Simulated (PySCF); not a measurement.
A species of formula C5H8O2 has this rotational fingerprint, computed with PBE0-D3(BJ)/def2-TZVP geometry optimisation, gas phase (PySCF):

```
Rotational constants : A = 7329, B = 1644, C = 1512 MHz
Dipole components    : |μa| = 0.01 D, |μb| = 1.68 D, |μc| = 0.01 D
Inertial defect      : -42.13 u·Å²
κ                    : -0.95
```

Question: Which candidate fits, each taken in the one conformer that was computed?
A. `[CH2:1]=[CH:2][C:3](=[O:4])[O:5][CH2:6][CH3:7]` with C1–C2–C3–O4 -1°, C2–C3–O5–C6 180°, C3–O5–C6–C7 178°
B. `[CH3:1][O:2][C:3](=[O:4])[CH:5]1[CH2:6][CH2:7]1` with C1–O2–C3–O4 0°, O2–C3–C5–C6 -148°

Answer: B. It is COC(=O)C1CC1, a near-prolate asymmetric top. The candidates at the same level (rigid rotor, commonest isotopes):

```csv
SMILES,A (MHz),B (MHz),C (MHz),μa (D),μb (D),μc (D),Δ (u·Å²),point group,rotor
COC(=O)C1CC1,7329,1644,1512,0.01,1.68,0.01,-42.13,near Cs,near-prolate asymmetric top
C=CC(=O)OCC,8265,1372,1195,0.60,1.65,0.00,-6.34,near Cs,near-prolate asymmetric top
```

`C=CC(=O)OCC` has C 21 % too low. No structure here is proved a minimum.

Of two timed runs behind this (PBE0-D3(BJ)/def2-TZVP geometry optimisation; inputs of 15 atoms), the shorter needed 3.9 min of wall time and the longer 4 min, on one thread of Arm Neoverse V1 or Arm Neoverse V2. The hosts were shared with other jobs, which can slow a run.
